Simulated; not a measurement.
Reaction (ligand exchange at a B–C bond): `CB(Cl)Br` + `O[SiH3]` → `[SiH3]OB(Cl)Br` + CH₄

Gas-phase electronic energies from the program, PBE0-D4/def2-TZVP geometries. CCSD(T)/CBS adds triple-zeta CCSD(T) − MP2 to the extrapolated MP2 energy (def2 sets, frozen cores). This one scheme is used for every species. DFT in def2-TZVPP. For Br outer-core shells are correlated without core-valence functions, which leaves a few kJ/mol of doubt a bond. Scalar relativity is left out up to krypton. One conformer a species, not always the lowest.

`CB(Cl)Br`:

Cartesian coordinates in Å:
```
C -0.010 -0.241 -0.730
B 0.012 0.321 0.715
Cl -0.036 2.033 1.051
Br 0.090 -0.878 2.210
H -0.029 0.537 -1.493
H 0.859 -0.886 -0.895
H -0.886 -0.886 -0.859
```

`O[SiH3]`:

```xyz
6

O     0.969   -0.809    0.223
Si   -0.229    0.230   -0.226
H     1.024   -1.056    1.146
H    -1.578   -0.330    0.064
H    -0.069    0.428   -1.684
H    -0.116    1.537    0.478
```

`[SiH3]OB(Cl)Br`:

```xyz
8

Si    0.231    0.037    1.252
O     0.572    0.307   -0.361
B    -0.080    0.054   -1.491
Cl    0.619    0.496   -3.031
Br   -1.809   -0.807   -1.467
H    -1.012    0.753    1.618
H     0.090   -1.418    1.485
H     1.389    0.579    1.995
```

CH₄:

```xyz
5

C     0.000    0.000    0.000
H     0.930   -0.309    0.477
H    -0.530   -0.879   -0.366
H     0.223    0.664   -0.835
H    -0.623    0.524    0.724
```

Problem. Is it downhill or uphill in electronic energy at CCSD(T)/CBS, and by how much? (Estimate.)

Solution. Computed: Downhill: ΔE = -127.2 kJ/mol.

Problem. What do these levels give: BLYP-D4, r2SCAN0-D4, ωB97X-V, ωB97M-V, HF/def2-TZVPP, HF/def2-QZVPP? (Estimate.)

Solution. The calculation gave: BLYP-D4 -133.3, r2SCAN0-D4 -128.9, ωB97X-V -127.4, ωB97M-V -128.3, HF/def2-TZVPP -135.4, HF/def2-QZVPP -136.2 kJ/mol.

Largest T1 diagnostic among the species: 0.011.

From BLYP to BHLYP (50 % exact exchange), in def2-TZVPP and without D4, ΔE moves by −4.7 kJ/mol. The D4 term adds −5.2 kJ/mol with B3LYP and −3.0 kJ/mol with PBE0; it sums over pairs of atoms, weighted by their polarisabilities, and B3LYP, whose exchange is more repulsive, gets the larger term. At CCSD(T), def2-SVP lies −20.3 kJ/mol from the extrapolated value and def2-TZVPP −1.4 kJ/mol.

B3LYP here is the variant with VWN-RPA as its local correlation; programs differ in this.

Wall times of runs on species here (5 to 8 atoms): BLYP-D4/def2-TZVPP single point (4 runs), 0.25 to 3.2 s each; CCSD(T)/def2-SVP single point (4 runs), 0.2 to 7.5 s each; wB97X-V/def2-TZVPP single point (4 runs), 0.75 to 14 s each; wB97M-V/def2-TZVPP single point (4 runs), 0.9 to 16 s each; MP2/def2-QZVPP single point (2 runs), 4.3 to 24 s each; PBE0-D4/def2-TZVP vibrational analysis (4 runs), 1.7 s to 3.1 min each. They ran on 2 to 4 threads of Arm Neoverse V1 (where recorded). Some hosts were shared, and the program was a development build.
